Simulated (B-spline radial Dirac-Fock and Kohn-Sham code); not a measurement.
**Internal conversion coefficients of Ts at 96.6 keV**

Z = 117 (tennessine), transition energy 96.6 keV. The computed values come from a B-spline atomic structure program: a Dirac-Hartree-Slater potential of the neutral atom with a Latter tail (no hole, which puts coefficients of high multipoles low close above an edge), finite nucleus with surface currents. The K shell is not open to conversion at this energy. Subshells that would emit electrons below 1 keV are left out.

The run's input, task.json:

```json
{"items": [{
  "Z": 117,
  "q": 0,
  "cfg": [[1, 0, 2], [2, 0, 2], [2, 1, 6], [3, 0, 2], [3, 1, 6], [3, 2, 10], [4, 0, 2], [4, 1, 6], [4, 2, 10], [4, 3, 14], [5, 0, 2], [5, 1, 6], [5, 2, 10], [5, 3, 14], [6, 0, 2], [6, 1, 6], [6, 2, 10], [7, 0, 2], [7, 1, 5]],
  "A": 294,
  "rrms": 6.1289,
  "do": "conversion",
  "gamma": [96.6],
  "edges": {"L1": 45224.39, "L2": 44375.17, "L3": 30227.06, "M1": 12296.88, "M2": 11817.99, "M3": 8362.44, "M4": 7545.99, "M5": 6990.69, "N1": 3621.2, "N2": 3371.82, "N3": 2368.22, "N4": 1965.03, "N5": 1810.99, "N6": 1282.75, "N7": 1236.45, "O1": 999.22, "O2": 882.13, "O3": 583.6, "O4": 408.62, "O5": 367.58, "O6": 156.85, "O7": 147.27, "P1": 213.75, "P2": 167.67, "P3": 96.38}
}]}
```

Launch: `python xray2_run.py task.json out`

```tsv
subshell	electron energy (keV)	E1	E2	E5	M1	M4
L1	51.38	0.0501	5.35	2110	48.9	13400
L2	52.22	0.0848	72.2	77900	11.3	1430
L3	66.37	0.0537	30.4	30600	0.0680	133000
M1	84.30	0.0133	2.06	3160	12.3	10300
M2	84.78	0.0185	21.8	73900	3.21	1320
M3	88.24	0.0134	9.88	15100	0.0202	64100
M4	89.05	0.00212	0.204	66100	0.00215	1290
M5	89.61	0.00208	0.0445	40200	0.000915	7800
N1	92.98	0.00402	0.679	1430	3.65	3920
N2	93.23	0.00528	6.67	29100	0.965	513
N3	94.23	0.00392	3.09	5310	0.00616	22100
N4	94.63	0.000708	0.0746	26900	0.000758	527
N5	94.79	0.000696	0.0152	16200	0.000319	3050
N6	95.32	2.10e-05	0.000341	351	9.47e-06	10.9
N7	95.36	2.35e-05	0.000331	476	7.43e-06	5.26
total		0.258	157	419000	82.3	274000
```

Task: For a pure E2 transition, what fraction of decays emits a photon?

Result: 1/(1 + α) = 0.00635 with the total α = 157; the total includes the outer subshells that are not listed.
